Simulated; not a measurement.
Reactions of BFH₄SSi (`B[SiH](F)S`).

Calculated with an electronic-structure code (gas phase, PBE0-D4/def2-TZVP geometries, no zero-point term in ΔE). CCSD(T)/CBS is the MP2 limit (def2-TZVPP, def2-QZVPP) plus CCSD(T) − MP2 in def2-TZVPP, frozen cores. This one scheme is used for every species, atoms too. Double bonds are as drawn, so ΔE can hold a change between cis and trans. Functionals use def2-TZVPP. No spin–orbit coupling; open shells (•) take unrestricted orbitals. Spin–orbit coupling would lower the free atoms: a little for B, F, S, Si. Bonds to Br, Mg are less sure, by a few kJ/mol each and by 10 to 20 or more in all where they break to atoms, as the def2 sets lack core-valence functions. Scalar relativity is left out up to krypton. One conformer a species, not always the lowest. Close contacts that the SMILES don't draw, and that count in the energies: S···B 2.08 Å in `B[SiH](F)S`; S···B 2.10 Å in `B[Si](C)(F)S`.

| reaction | CCSD(T)/CBS(def2) (kJ/mol) |
| --- | --- |
| `B[SiH](F)S` + `O/C=C/[SiH2]O` → `B[SiH2]/C=C/O` + `O[SiH](F)S` | -8 |
| `B[SiH](F)S` + `BN=CSC` → `CS[SiH](F)S` + `BC=NB` | -91 |
| `B[SiH](F)S` + NH₃ → `B[SiH](N)F` + H₂S | 5 |
| `B[SiH](F)S` + `C[N](C)[Mg][NH2]` → `B[SiH](N)F` + `C[N](C)[Mg][SH]` | ? |
| `B[SiH](F)S` → B• + F• + 4 H• + S• + Si• | 2643 |
| `B[SiH](F)S` + HCl → `B[SiH](F)Cl` + H₂S | ? |
| `B[SiH](F)S` → `BF` + `[SiH]S` | 140 |
| `B[SiH](F)S` + `C[O][AlH][NH2]` → `B[O][AlH][NH2]` + `C[SiH](F)S` | -277 |
| `B[SiH](F)S` + CH₃OH → `B[SiH](F)OC` + H₂S | -37 |
| `B[SiH](F)S` + `C[SiH2]C(F)Br` → `B[Si](C)(F)S` + `FC([SiH3])Br` | ? |

Fill in the missing values. (Estimate.)

Computed: `B[SiH](F)S` + `C[N](C)[Mg][NH2]` → `B[SiH](N)F` + `C[N](C)[Mg][SH]`: -75.0 kJ/mol; `B[SiH](F)S` + HCl → `B[SiH](F)Cl` + H₂S: -33.2 kJ/mol; `B[SiH](F)S` + `C[SiH2]C(F)Br` → `B[Si](C)(F)S` + `FC([SiH3])Br`: -5.0 kJ/mol.

Largest T1 diagnostic: 0.017, for `BC=NB`.

Wall-clock times of runs on species here (2 to 13 atoms): PBE0-D4/def2-TZVPP single point (24 runs), 0.2 to 6.5 s each; PBE0-D4/def2-TZVP vibrational analysis (17 runs), 1.5 s to 2.7 min each. They ran on 2 to 4 threads of various AMD EPYC, Arm Neoverse and Intel Xeon processors (where recorded). Some hosts were shared, so the times are rough. The program was a development build.
